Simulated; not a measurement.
Species: the sulfur ion S7+. Configuration: [He] 2s1.75 2p5.25 (fractional occupations, a model configuration). Calculated with a radial shooting solver on a logarithmic mesh with Libxc functionals: scalar-relativistic Kohn-Sham, LDA (Slater exchange, VWN5 correlation), spin-polarised, spherical densities, finite nucleus; open shells are filled with parallel spins first; Fermi nuclear charge, rms radius 3.2611 fm.

Local quantities along the radius. ELF = 1/(1 + alpha^2) is the electron localisation function; alpha = (tau - tau_W)/tau_unif compares the Pauli kinetic energy density with that of the uniform gas (summed over spins). tau is taken from the large components.

```
   r/bohr * ELF (the largest magnitude, 1, reaches the edge; | marks zero)
 0.004668 |                                                      *
 0.005656 |                                                      *
 0.006908 |                                                      *
 0.008437 |                                                      *
  0.01031 |                                                      *
  0.01249 |                                                      *
  0.01525 |                                                      *
  0.01863 |                                                      *
  0.02275 |                                                      *
  0.02757 |                                                      *
  0.03367 |                                                      *
  0.04113 |                                                      *
  0.05023 |                                                      *
  0.06086 |                                                     *
  0.07434 |                                                    *
   0.0908 |                                               *
   0.1109 |                                 *
   0.1344 |                  *
   0.1641 |           *
   0.2005 |               *
   0.2448 |                           *
   0.2991 |                                       *
   0.3624 |                                            *
   0.4426 |                                              *
   0.5406 |                                             *
   0.6603 |                                         *
      0.8 |                               *
   0.9771 |              *
    1.193 |  *
    1.458 *
```

On this mesh the ELF has minima near r = 0.16 bohr, which separate the shells, and maxima near 0.44 (0.86).

Self-consistent cycle (total energy in hartree, residual of the potential): 1: -374.103672, 1e+01; 2: -375.687763, 6e+00; 3: -376.844616, 2e-01; 4: -376.849183, 2e-01; 5: -376.849961, 6e-03; 6: -376.849967, 1e-04; 7: -376.849967, 3e-05; 8: -376.849967, 4e-07; 9: -376.849967, 3e-07; 10: -376.849967, 1e-07; 11: -376.849967, 6e-08; 12: -376.849967, 1e-08; 13: -376.849967, 3e-10.

Run time: the calculation behind this took 3 s (wall time) on one thread (processor not recorded).
